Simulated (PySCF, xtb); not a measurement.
Positional isomers: pyridine hydroxy+boryl. All species are isolated molecules in the gas phase. One relaxed conformer stands for each flexible species; it need not be the lowest. Strings in code marks are SMILES.

Quantity: electronic energy of isomers of C5H6BNO relative to `Bc1cccnc1O`, in eV.

Level 1: SVWN5/6-31G* // B3LYP-D3(BJ)/def2-SVP (PySCF)
Level 2: HF/3-21G // B3LYP-D3(BJ)/def2-SVP (PySCF)
Level 3: HF/STO-3G // B3LYP-D3(BJ)/def2-SVP (PySCF)
Level 4: GFN2-xTB (xtb)

| species | level 1 | level 2 | level 3 | level 4 |
|---|---|---|---|---|
| `Bc1cnccc1O` | 0.349 | 0.356 | 0.259 | 0.244 |
| `Bc1cccc(O)n1` | 0.226 | 0.233 | 0.183 | 0.125 |
| `Bc1ncccc1O` | … | 0.66 | 0.45 | … |
| `Bc1cc(O)ccn1` | 0.60 | … | 0.45 | 0.371 |
| `Bc1ccc(O)cn1` | … | 0.61 | 0.420 | … |

Question: Complete the blanks.

Answer: 
- `Bc1ncccc1O`, level 1: 0.67
- `Bc1ncccc1O`, level 4: 0.430
- `Bc1cc(O)ccn1`, level 2: 0.60
- `Bc1ccc(O)cn1`, level 1: 0.57
- `Bc1ccc(O)cn1`, level 4: 0.388
